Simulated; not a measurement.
Results of a calculation; reference values are marked as such.
All-electron atom: Cm in [Rn] 5f7 6d1 7s2. Level of theory: scalar-relativistic Kohn-Sham, LDA (Slater exchange, VWN5 correlation), spin-polarised, spherical densities, point nucleus; open shells are filled with parallel spins first (spin-orbit coupling, left out, can overturn this in heavy ions); hard spherical wall at 10 bohr (a radial shooting solver on a logarithmic mesh with Libxc functionals).

Normalised radial functions P(r) = r R(r), r in bohr:

| r | 6d down |
|---|---|
| 0.002515 | 0.0001 |
| 0.002928 | 0.0001 |
| 0.003436 | 0.0002 |
| 0.004 | 0.0003 |
| 0.004694 | 0.0004 |
| 0.005465 | 0.0006 |
| 0.006413 | 0.0009 |
| 0.007466 | 0.0013 |
| 0.008761 | 0.0020 |
| 0.01028 | 0.0030 |
| 0.01197 | 0.0044 |
| 0.01405 | 0.0065 |
| 0.01635 | 0.0092 |
| 0.01919 | 0.0133 |
| 0.02234 | 0.0186 |
| 0.02622 | 0.0260 |
| 0.03052 | 0.0351 |
| 0.03581 | 0.0469 |
| 0.04203 | 0.0610 |
| 0.04893 | 0.0756 |
| 0.05742 | 0.0908 |
| 0.06684 | 0.1026 |
| 0.07844 | 0.1087 |
| 0.09132 | 0.1043 |
| 0.1072 | 0.0850 |
| 0.1248 | 0.0507 |
| 0.1464 | -0.0006 |
| 0.1718 | -0.0602 |
| 0.2 | -0.1126 |
| 0.2347 | -0.1470 |
| 0.2732 | -0.1457 |
| 0.3206 | -0.1008 |
| 0.3733 | -0.0213 |
| 0.4381 | 0.0827 |
| 0.51 | 0.1734 |
| 0.5984 | 0.2290 |
| 0.7023 | 0.2208 |
| 0.8176 | 0.1493 |
| 0.9594 | 0.0206 |
| 1.117 | -0.1284 |
| 1.311 | -0.2847 |
| 1.526 | -0.4107 |
| 1.791 | -0.5050 |
| 2.085 | -0.5539 |
| 2.446 | -0.5654 |
| 2.871 | -0.5437 |
| 3.342 | -0.5009 |
| 3.922 | -0.4395 |
| 4.566 | -0.3709 |
| 5.358 | -0.2923 |
| 6.238 | -0.2161 |
| 7.32 | -0.1386 |
| 8.521 | -0.0699 |
| 10 | 0.0000 |

6d down (empty): eigenvalue -1.298 eV, 3 radial nodes at r = 0.146, 0.386, 0.981 bohr, <r> = 3.35 bohr, 90 % of the charge inside 5.43 bohr.

Cost: the calculation behind this took 0.41 s of wall time on one thread (processor not recorded).
